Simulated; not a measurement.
Ra2+, configuration [Rn] (the NIST ground configuration).

Calculated with a radial shooting solver on a logarithmic mesh with Libxc functionals: scalar-relativistic Kohn-Sham, BLYP, spin-unpolarised, spherical densities, point nucleus.

Energy parts (hartree):
part                       energy
total                 -24974.9258
kinetic                28899.0925
electron-nucleus      -62798.9728
Hartree                 9362.0828
exchange-correlation    -437.1284

Orbitals (lengths in bohr, moments of r in powers of bohr; r(max) is where P^2 peaks):
orbital  occ.  eigenvalue (hartree)       <r^4>      <r>   <1/r>    r(max)
1s          2             -3831.687   2.465e-07  0.01455   113.8  0.008770
2s          2             -704.5428  0.00003451  0.06116   26.77   0.05161
2p          6             -593.4156  0.00003023  0.05639   22.83   0.04364
3s          2             -175.0942    0.001224   0.1578   9.896    0.1458
3p          6             -143.8934    0.001420   0.1611   8.773    0.1476
3d         10             -115.0370    0.001092   0.1463   8.181    0.1204
4s          2             -43.28670     0.02547   0.3438   4.298    0.3258
4p          6             -33.08368     0.03486   0.3687   3.815    0.3463
4d         10             -22.21237     0.04483   0.3843   3.443    0.3502
4f         14             -10.46146     0.05761   0.3877   3.086    0.3079
5s          2              -9.35913      0.5040   0.7312   1.894    0.6882
5p          6              -6.31218      0.8444   0.8254   1.634    0.7650
5d         10              -2.98892       1.975   0.9957   1.322    0.8812
6s          2              -1.72980       13.96    1.667  0.7824     1.515
6p          6              -1.04556       34.43    2.066  0.6199     1.826

The highest occupied level is 6p at -28.451 eV. Summed over all electrons, <r^2> = 57.99 bohr^2, which gives a Langevin (diamagnetic) susceptibility term of -45.9 x 10^-6 cm^3/mol.

The calculation behind this took 0.22 s on one thread (processor not recorded).
